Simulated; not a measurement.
Trend from Cr3+ to Sg3+: ionisation energy by Delta-SCF between NIST ground configurations, and size. Calculated with a radial shooting solver on a logarithmic mesh with Libxc functionals: non-relativistic Kohn-Sham, LDA (Slater exchange, Perdew-Wang correlation), spin-polarised, spherical densities, point nucleus; open shells are filled with parallel spins first (spin-orbit coupling, left out, can overturn this in heavy ions).

| species | configuration | configuration of the ion | IE (eV) | NIST (eV) | kind | -e(HOMO) (eV) | outermost | <r> outermost (bohr) | r at 0.001 e/bohr^3 (bohr) |
|---|---|---|---|---|---|---|---|---|---|
| Cr3+ | [Ar] 3d3 | [Ar] 3d2 | 50.025 | 49.16 | semi-emp. | 40.835 (3d) | 3d | 1.09 | 2.76 |
| Mo3+ | [Kr] 4d3 | [Kr] 4d2 | 40.997 | 40.3 | semi-emp. | 34.431 (4d) | 4d | 1.59 | 3.26 |
| W3+ | [Xe] 4f14 5d3 | [Xe] 4f14 5d2 | 39.268 | 38.2 | semi-emp. | 33.132 (5d) | 5d | 1.72 | 3.38 |
| Sg3+ | [Rn] 5f14 6d3 | [Rn] 5f14 6d2 | 37.140 | 35.5 | semi-emp. | 31.594 (6d) | 6d | 1.92 | 3.58 |

Reference values: NIST Atomic Spectra Database (exp. = measured, semi-emp. = semi-empirical, theory = theoretical value adopted there). Relativity is left out here, which matters for elements this heavy. Open shells are spherical and high-spin; term and fine-structure splittings are not resolved.

Timing: 8 timed runs behind this took 0.1 to 0.32 s of wall time each (median 0.19 s), on one thread (processor not recorded).
